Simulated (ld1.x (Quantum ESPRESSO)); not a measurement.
**How hard is this einsteinium (Es) PAW potential?**

```
Element                 : Es (Z = 99)
Generator               : ld1.x (Quantum ESPRESSO) 7.5
Type                    : PAW
Functional              : PBE
Relativity              : scalar-relativistic
Frozen core             : [Xe] 4f14 5d10
Valence charge          : 21
Reference configuration : 5f11 6s2 6p6 6d0 7s2 7p0
Partial waves           : 6s (bound): rcut 1.85, rcutus 2.10 bohr; 7s (bound): rcut 1.85, rcutus 2.10 bohr; 6p (bound): rcut 2.15, rcutus 2.30 bohr; 7p (bound, empty): rcut 2.15, rcutus 2.30 bohr; 6d (bound, empty): rcut 3.05, rcutus 3.80 bohr; 6d channel at 0.55 Ry: rcut 3.05, rcutus 3.80 bohr; 5f (bound): rcut 1.25, rcutus 1.45 bohr; 5f channel at 2.75 Ry: rcut 1.25, rcutus 1.45 bohr
Local potential         : all-electron potential smoothed inside 3.30 bohr (lloc = -1)
Core correction         : a·sin(br)/r model core, default radius (core density twice the valence density)
Augmentation charge     : BESSEL, radius 1.15 bohr
```

The pseudo-atom Hamiltonian at the reference potential is diagonalised in spherical Bessel functions j_l(qr) that vanish at 20 bohr, with q² up to the cutoff. All-electron valence levels (Ry): 6s -4.2750, 7s -0.2946, 6p -1.8027, 7p -0.0625, 6d -0.0460, 5f -0.3329.

Question: How do the lowest levels (Ry) of each channel move with the cutoff, and are there ghosts?

Answer:

| cutoff (Ry) | s #1 | s #2 | s #3 | p #1 | p #2 | p #3 | d #1 | f #1 | f #2 | Σ f·Δε (mRy) |
| --- | --- | --- | --- | --- | --- | --- | --- | --- | --- | --- |
| 8 | -4.2325 | -0.2572 | 0.0075 | -1.7439 | -0.0527 | 0.0615 | -0.0459 | 0.0987 | 0.2119 | 5260.2 |
| 21 | -4.2747 | -0.2942 | 0.0019 | -1.8023 | -0.0622 | 0.0569 | -0.0459 | 0.0986 | 0.2102 | 4749.9 |
| 40 | -4.2750 | -0.2946 | 0.0019 | -1.8027 | -0.0624 | 0.0568 | -0.0459 | -0.1988 | 0.0989 | 1476.0 |
| 70 | -4.2750 | -0.2946 | 0.0018 | -1.8027 | -0.0624 | 0.0568 | -0.0459 | -0.3311 | 0.0988 | 19.4 |
| 110 | -4.2750 | -0.2946 | 0.0018 | -1.8027 | -0.0624 | 0.0568 | -0.0459 | -0.3327 | 0.0988 | 2.1 |
| 200 | -4.2750 | -0.2946 | 0.0018 | -1.8027 | -0.0624 | 0.0568 | -0.0459 | -0.3329 | 0.0988 | 0.2 |
| 400 | -4.2750 | -0.2946 | 0.0018 | -1.8027 | -0.0624 | 0.0568 | -0.0459 | -0.3329 | 0.0988 | 0.0 |

Result: no extra level below or beside the all-electron valence levels (s, p, d, f tested); 10 mRy is reached at 90 Ry and 1 mRy at 160 Ry.

Test run stopped at test 3 of 7 (negative rho).

Timing: the calculation behind this took 2.9 s (wall time) on one thread (processor not recorded).
